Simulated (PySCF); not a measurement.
# Telling isomers of C$_{10}$H$_{9}$Cl apart by NMR

[PySCF 2.14.0 with density-fitted response routines: coordinates at the GFN2-xTB level; GIAO PBE0/pcSseg-1 shieldings; isolated molecule; one computed conformer; no relativistic terms; equivalent nuclei averaged]

Shifts are taken against calculated references (same method and geometry level): 1H (31.72 ppm), 13C (186.93 ppm) against TMS. Where no couplings were computed, multiplicities follow the n + 1 count of equivalent neighbours, and m marks all less simple cases (inequivalent or close neighbours, rings, F or P nearby). Shifts are as computed. Against solution values, carbons near 30 ppm lie about +3 ppm off and those near 130 ppm about +5 ppm; carbons on Cl a further +6 ppm. Of 1211 compounds with measured shifts, 218 miss one by over three times the rms of a fit or turn the order of signals round; such compounds aren't used in these exercises. Carbons bonded to Cl come out too deshielded.

(1) Tabulate the signals of `C#Cc1cccc(Cl)c1CC`, `CC1=CCc2cc(Cl)ccc21` and their relative energies.

(2) What is the quickest way to tell C#Cc1cccc(Cl)c1CC from CC1=CCc2cc(Cl)ccc21?

Results:

(1) 
| SMILES | carbon types | δC | δH | E rel. (kcal/mol) |
| --- | --- | --- | --- | --- |
| C#Cc1cccc(Cl)c1CC | 4×C 4×CH 1×CH2 1×CH3 | 152.6, 144.8, 139.0, 136.3, 131.8, 126.9, 91.9, 87.2, 30.4, 15.8 | 7.78 (d, 1H), 7.62 (d, 1H), 7.40 (m, 1H), 3.22 (q, 2H), 3.04 (s, 1H), 1.22 (t, 3H) | 41.5 |
| CC1=CCc2cc(Cl)ccc21 | 4×C 4×CH 1×CH2 1×CH3 | 152.6, 149.4, 147.9, 142.2, 137.6, 132.3, 130.2, 124.3, 41.3, 15.9 | 7.66 (s, 1H), 7.57 (m, 1H), 7.56 (m, 1H), 6.46 (t, 1H), 3.42 (m, 2H), 2.33 (s, 3H) | 0.0 |

Energies are electronic energies at PBE0/pcSseg-1 on these geometries, without zero-point or thermal terms, each for the one conformer computed, which needn't be the lowest.

(2) Both give the same number of carbon signals, with the same numbers of each carbon type, so the positions decide. The first has an alkyne carbon (C) at 87.2 ppm, the second an sp3 CH2 on an aromatic ring at 41.3 ppm. Their most deshielded carbons lie at 152.6 and 152.6 ppm.

Of two timed runs behind this (PBE0/pcSseg-1 NMR shielding; inputs of 20 atoms), the shorter took 60 s of wall time and the longer 1.7 min, on one thread of Arm Neoverse N1 or Arm Neoverse V2. The hosts were shared with other jobs.
